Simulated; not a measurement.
Reaction (isomerisation): `[BH2][Zn][CH2]C` → `B[CH2][Zn][CH3]`

Computed with an electronic-structure code on PBE0-D4/def2-TZVP structures; ΔE is electronic, products minus reactants. CBS: MP2 limit from def2 TZ/QZ plus the TZ coupled-cluster correction, frozen cores. Scalar relativity is left out up to krypton. One conformer a species, not always the lowest.

`[BH2][Zn][CH2]C`:

Cartesian coordinates in Å:
```
B 2.490 1.725 -0.161
Zn 0.894 0.463 0.266
C -0.614 -0.731 0.666
C -1.653 -0.874 -0.447
H 3.214 1.563 -1.105
H 2.766 2.677 0.516
H -0.205 -1.716 0.921
H -1.097 -0.373 1.583
H -2.114 0.085 -0.701
H -1.214 -1.267 -1.369
H -2.466 -1.553 -0.169
```

`B[CH2][Zn][CH3]`:

```xyz
11

B    -0.912    1.312   -1.322
C    -1.563    0.651   -0.147
Zn    0.121   -0.310    0.356
C     1.666   -1.308    0.970
H    -0.872    0.766   -2.393
H    -0.324    2.354   -1.195
H    -1.780    1.225    0.758
H    -2.263   -0.174   -0.297
H     2.413   -0.635    1.397
H     2.128   -1.846    0.139
H     1.386   -2.036    1.734
```

| level | ΔE (eV) |
| --- | --- |
| SCS-MP2/def2-QZVPP | -1.37 |
| MP2/CBS(def2) | -1.46 |

(1) What does CCSD(T)/CBS give? (Estimate.)

Largest T1 diagnostic among the species: 0.013.

Answers

(1) The calculation gave: -1.36 eV. The listed levels differ from it by -0.01, -0.10 eV.

In def2-TZVPP, CCSD(T) changes the Hartree–Fock value by −0.17 eV (the triples alone add −0.04 eV) and MP2 by −0.27 eV.

Wall times of runs on species here (11 atoms): PBE0-D4/def2-TZVPP single point (2 runs), 2.3 to 2.9 s each; PBE0-D4/def2-TZVP relaxation (2 runs), 17 to 50 s each. They ran on 4 threads of Arm Neoverse V2 or Intel Xeon Platinum 8488C. The hosts were shared, so the times are rough. The program was a development build.
